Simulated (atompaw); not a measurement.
**PBE PAW (atompaw) dataset for radium, scalar-relativistic all-electron reference.**

- Element: radium
- Generator: atompaw 4.2.0.5
- Type: PAW
- Functional: PBE
- Relativity: scalar-relativistic
- Frozen core: [Xe] 4f14 5d10
- Valence charge: 10
- Reference configuration: 6s2 6p6 6d0 7s1.75 7p0.25
- Partial waves: 6s (bound): rc 3.00 bohr; 7s (bound): rc 3.00 bohr; 6p (bound): rc 2.65 bohr; 7p (bound): rc 3.00 bohr; 6d (bound, empty): rc 3.00 bohr; 6d channel at 3.35 Ry: rc 3.00 bohr
- Local potential: vpsmatchnc scheme with l = 3 at 0 Ry, radius 2.90 bohr
- Core correction: smooth core density matched at 1.60 bohr
- Augmentation charge: sinc compensation charge, radius 2.55 bohr; PAW radius 3.00 bohr; waves and projectors: custom polynom gramschmidtortho

All-electron outer shells of the reference configuration (PBE, scalar-relativistic, ld1.x):

```csv
shell,level (eV),outermost node (bohr),outermost maximum (bohr)
5p,-159.98,0.43,0.77
5d,-69.57,0.46,0.88
6s,-35.33,0.86,1.53
6p,-16.93,0.98,1.84
7s,-3.48,2.00,4.05
6d,-1.55,1.22,3.00
7p,-1.18,2.56,5.74
```

(1) Estimate the cutoffs (Ry, on a coarse ladder) from which the occupation-weighted sum of valence levels, in a spherical-Bessel basis at the reference potential, stays within 10 and 1 mRy of its value at 400 Ry.

(2) Does the potential have ghost states?

(3) Is the overlap operator S = 1 + Σ q|β⟩⟨β| positive definite (Bessel basis up to 400 Ry)?

(4) Which valence shell sets the plane-wave cutoff?

Answers

(1) 10 Ry and 15 Ry.

(2) Ghost states, extra bound levels that the all-electron valence spectrum of the same l lacks: s at -173.9 eV, p at -10.1 eV. A true bound ghost makes a file unfit for plane-wave use.

(3) Yes: its lowest eigenvalue is 0.08 (s channel).

(4) 6p: its level needs 10 Ry to come within 1 mRy, against 8 Ry for 6s.

Run time: the atompaw run behind this took 37 s of wall time on one thread (processor not recorded).
